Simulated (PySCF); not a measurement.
Vertical ionisation of several complexes

Computed with PySCF 2.14.0, B3LYP, def2-SVP on the ligands and scalar-relativistic core potentials on the metal (def2; Stuttgart 1997 for actinides; CRENBL for Ra), no spin-orbit coupling, vacuum. One electron is taken off at the relaxed geometry; the lower of the one or two spin states computed is given. Charges are Mulliken's.

| compound | state | point group | M–first ligand (Å) | ionisation energy (eV) | −ε(HOMO) (eV) | state after | change of charge on M (e) | spin on M after (e) |
| --- | --- | --- | --- | --- | --- | --- | --- | --- |
| [Pb(CCH)2]2+ | singlet | D∞h | 1.991 | 21.03 | 18.86 | doublet | 0.22 | -0.11 |
| [BiCl]2+ | singlet | C∞v | 2.328 | 24.71 | 21.97 | doublet | 0.52 | 0.01 |
| [BiH3]2+ | singlet | D3h | 1.784 | 26.51 | 23.63 | doublet | 0.49 | 0.39 |
| [Pb(N2)2]2+ | singlet | D∞h | 2.704 | 23.33 | 20.94 | doublet | 0.14 | 0.02 |
| [OsOCl4]2+ | singlet | C1, nearly Cs | 1.690 | 21.58 | 19.48 | doublet | 0.04 | 0.06 |

**Question.** What follows for compound [Bi(CH3)3]2+, state singlet, point group C3, M–first ligand (Å) 2.279?

**Answer.** ionisation energy (eV): 21.15, −ε(HOMO) (eV): 18.96, state after: doublet, change of charge on M (e): 0.26, spin on M after (e): 0.31.

One start shape was tried for each compound. Distances are means of the shortest metal–ligand contacts. Open shells may have lower solutions than those found. Not shown here to be minima: [Pb(N2)2]2+. Unstable modes were found for [Bi(CH3)3]2+. Where the spin on M lies well between 0 and 1 the hole is shared, which such functionals overdo.

Run times: 16 timed runs behind this (inputs of 2 to 13 atoms) needed 0.5 s to 1.7 min of wall time each (median 8.4 s), on 2 threads of various Arm Neoverse processors. The hosts were shared, so the times are rough.
